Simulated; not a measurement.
Pr2+, 57 electrons, occupied as [Kr] 4d10 4f3 5s1.5 5p6 5f0.5 (fractional occupations, a model configuration).

Method: scalar-relativistic Kohn-Sham, PBEsol, spin-polarised, spherical densities, finite nucleus; open shells are filled with parallel spins first (spin-orbit coupling, left out, can overturn this in heavy ions); Fermi nuclear charge, rms radius 4.8919 fm; computed with a radial shooting solver on a logarithmic mesh with Libxc functionals.

Energy parts (Ry):
| part | energy |
|---|---|
| total | -18464.0038 |
| kinetic | 19606.8152 |
| electron-nucleus | -44731.9112 |
| Hartree | 7084.9054 |
| exchange-correlation | -423.8132 |

Orbitals (lengths in bohr, moments of r in powers of bohr; <r^-3> diverges for s and p1/2; r(max) is where P^2 peaks; r(90%) holds 90 % of the orbital's charge):
1s up: occ. 1; eigenvalue (Ry) -3073.034; r(90%) 0.0435; <r> 0.02410; r(max) 0.01542
1s down: occ. 1; eigenvalue (Ry) -3073.031; r(90%) 0.0435; <r> 0.02410; r(max) 0.01542
2s up: occ. 1; eigenvalue (Ry) -495.4588; r(90%) 0.159; <r> 0.1031; r(max) 0.08728
2s down: occ. 1; eigenvalue (Ry) -495.4559; r(90%) 0.159; <r> 0.1031; r(max) 0.08728
2p up: occ. 3; eigenvalue (Ry) -443.5527; r(90%) 0.147; <r> 0.09056; <r^-3> 8478; r(max) 0.07028
2p down: occ. 3; eigenvalue (Ry) -443.5502; r(90%) 0.147; <r> 0.09056; <r^-3> 8478; r(max) 0.07028
3s up: occ. 1; eigenvalue (Ry) -107.8648; r(90%) 0.400; <r> 0.2725; r(max) 0.2492
3s down: occ. 1; eigenvalue (Ry) -107.8052; r(90%) 0.400; <r> 0.2724; r(max) 0.2492
3p up: occ. 3; eigenvalue (Ry) -91.42164; r(90%) 0.405; <r> 0.2706; <r^-3> 1711; r(max) 0.2440
3p down: occ. 3; eigenvalue (Ry) -91.36228; r(90%) 0.405; <r> 0.2705; <r^-3> 1712; r(max) 0.2439
3d up: occ. 5; eigenvalue (Ry) -68.30779; r(90%) 0.387; <r> 0.2476; <r^-3> 234.2; r(max) 0.2005
3d down: occ. 5; eigenvalue (Ry) -68.26109; r(90%) 0.387; <r> 0.2475; <r^-3> 234.4; r(max) 0.2004
4s up: occ. 1; eigenvalue (Ry) -22.48782; r(90%) 0.895; <r> 0.6230; r(max) 0.5791
4s down: occ. 1; eigenvalue (Ry) -22.32544; r(90%) 0.895; <r> 0.6226; r(max) 0.5790
4p up: occ. 3; eigenvalue (Ry) -17.11737; r(90%) 0.960; <r> 0.6600; <r^-3> 369.7; r(max) 0.6047
4p down: occ. 3; eigenvalue (Ry) -16.95252; r(90%) 0.960; <r> 0.6596; <r^-3> 370.0; r(max) 0.6045
4d up: occ. 5; eigenvalue (Ry) -9.43646; r(90%) 1.10; <r> 0.7281; <r^-3> 41.44; r(max) 0.6361
4d down: occ. 5; eigenvalue (Ry) -9.26672; r(90%) 1.09; <r> 0.7274; <r^-3> 41.51; r(max) 0.6356
5s up: occ. 1; eigenvalue (Ry) -4.16051; r(90%) 2.13; <r> 1.487; r(max) 1.345
5s down: occ. 0.5; eigenvalue (Ry) -4.01954; r(90%) 2.16; <r> 1.501; r(max) 1.353
5p up: occ. 3; eigenvalue (Ry) -2.83021; r(90%) 2.49; <r> 1.713; <r^-3> 53.76; r(max) 1.517
5p down: occ. 3; eigenvalue (Ry) -2.71596; r(90%) 2.52; <r> 1.736; <r^-3> 51.50; r(max) 1.531
4f up: occ. 3; eigenvalue (Ry) -1.39419; r(90%) 1.89; <r> 1.088; <r^-3> 4.500; r(max) 0.6923
4f down: occ. 0; eigenvalue (Ry) -1.23361; r(90%) 1.97; <r> 1.120; <r^-3> 4.399; r(max) 0.6920
5d up: occ. 0; eigenvalue (Ry) -1.21470; r(90%) 3.70; <r> 2.453; <r^-3> 3.420; r(max) 2.036
5d down: occ. 0; eigenvalue (Ry) -1.15171; r(90%) 3.79; <r> 2.510; <r^-3> 3.145; r(max) 2.077
6s up: occ. 0; eigenvalue (Ry) -1.10356; r(90%) 5.22; <r> 3.622; r(max) 3.259
6s down: occ. 0; eigenvalue (Ry) -1.06435; r(90%) 5.14; <r> 3.606; r(max) 3.300
6p up: occ. 0; eigenvalue (Ry) -0.82266; r(90%) 6.43; <r> 4.474; <r^-3> 7.635; r(max) 3.959
5f up: occ. 0.5; eigenvalue (Ry) -0.41145; r(90%) 9.25; <r> 6.424; <r^-3> 0.09471; r(max) 5.957

The highest occupied level is 5f up at -5.598 eV. The configuration is held as typed, so some empty levels lie below it. The electron density at the nucleus is 4.329e+05 e/bohr^3 (large components only). The spin density at the nucleus is 93.10 e/bohr^3 (1s 0.33, 2s -0.10, 3s -3.98, 4s -0.58, 5s 97.44). Spin moment in Bohr magnetons: 4. Summed over all electrons, <r^2> = 63.06 bohr^2, which gives a Langevin (diamagnetic) susceptibility term of -49.9 x 10^-6 cm^3/mol. The density falls to 0.001 e/bohr^3 at r = 3.65 bohr.

Time and hardware: the calculation behind this took 0.27 s (wall time) on one thread (processor not recorded).
